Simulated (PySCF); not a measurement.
Rigid-rotor lines calculated for a species of formula C5H4O3 (commonest isotopes; PBE0-D3(BJ)/def2-SVP geometry optimisation, gas phase (PySCF 2.14.0)), labelled J(Ka,Kc):

| transition | MHz |
| --- | --- |
| 2(0,2) ← 1(0,1) | 5763.6 |
| 2(1,2) ← 1(1,1) | 5404.0 |
| 1(0,1) ← 0(0,0) | 2896.6 |
| 2(1,1) ← 1(1,0) | 6182.2 |
| 1(1,1) ← 0(0,0) | 6546.2 |

Question: Find the rotational constants.

Answer: 1(0,1) ← 0(0,0) is B + C, 2(1,1) ← 1(1,0) is 3B + C and 2(1,2) ← 1(1,1) is B + 3C, so B − C is half the difference of the last two, 389.1 MHz. 1(1,1) ← 0(0,0) is A + C. A = 5292.5, B = 1642.8, C = 1253.7 MHz.

Question: What moments of inertia, asymmetry and inertial defect follow?

Answer: I = 505379 MHz·u·Å² over each constant: Ia = 95.49, Ib = 307.62, Ic = 403.11 u·Å²; κ = (2B − A − C)/(A − C) = -0.807 (asymmetric top); Δ = Ic − Ia − Ib = -0.01 u·Å².

Question: Which dipole components do these lines need?

Answer: μa and μb (a-type: ΔKa even, ΔKc odd; b-type: both odd). The calculation gives |μa| = 1.70 D, |μb| = 0.88 D, |μc| = 0.00 D.

Question: Where do these fall, and of which type are they? 1(1,0) ← 1(1,1); 3(3,1) ← 3(2,2); 4(1,3) ← 4(1,4); 4(4,1) ← 4(3,2); 2(1,1) ← 2(1,2); 2(0,2) ← 1(1,1); 3(1,2) ← 3(1,3); 2(2,0) ← 2(1,1); 4(0,4) ← 3(0,3); 3(2,1) ← 2(1,2); 2(2,1) ← 1(1,0); 3(3,1) ← 2(2,0).

Answer: 
```tsv
transition	MHz	type	branch
1(1,0) ← 1(1,1)	389	a	Q
2(1,1) ← 2(1,2)	1167	a	Q
2(0,2) ← 1(1,1)	2114	b	R
3(1,2) ← 3(1,3)	2333	a	Q
4(1,3) ← 4(1,4)	3882	a	Q
2(2,0) ← 2(1,1)	10978	b	Q
4(0,4) ← 3(0,3)	11301	a	R
2(2,1) ← 1(1,0)	17131	b	R
3(3,1) ← 3(2,2)	19239	b	Q
3(2,1) ← 2(1,2)	20952	b	R
4(4,1) ← 4(3,2)	26860	b	Q
3(3,1) ← 2(2,0)	27899	b	R
```

Question: Which structure gave them?

Answer: `O=C(O)C1=CC=CO1`, point group Cs. Three constants can't fix a structure by themselves; this is the one that was computed:
```xyz
12
C5H4O3 angstrom
O      2.279    1.166   -0.643
C      1.721    0.138   -0.350
O      2.346   -1.040   -0.252
C      0.287    0.054   -0.068
C     -0.665    1.039   -0.083
C     -1.888    0.406    0.270
C     -1.578   -0.911    0.472
O     -0.273   -1.130    0.269
H      3.276   -0.866   -0.457
H     -0.485    2.084   -0.323
H     -2.871    0.863    0.365
H     -2.172   -1.777    0.756
```

The values belong to one conformer (point group Cs) with, in the numbering `[O:1]=[C:2]([OH:3])[c:4]1[cH:5][cH:6][cH:7][o:8]1`, O1–C2–O3–H 0°, O1–C2–C4–C5 1°. Not checked by PBE0-D3(BJ)/def2-SVP frequencies. Constants of a rigid frame at the computed geometry: no zero-point averaging, no centrifugal distortion.

The PBE0-D3(BJ)/def2-SVP geometry optimisation behind this (12 atoms in its input) took 46 s of wall time on one thread (processor not recorded).
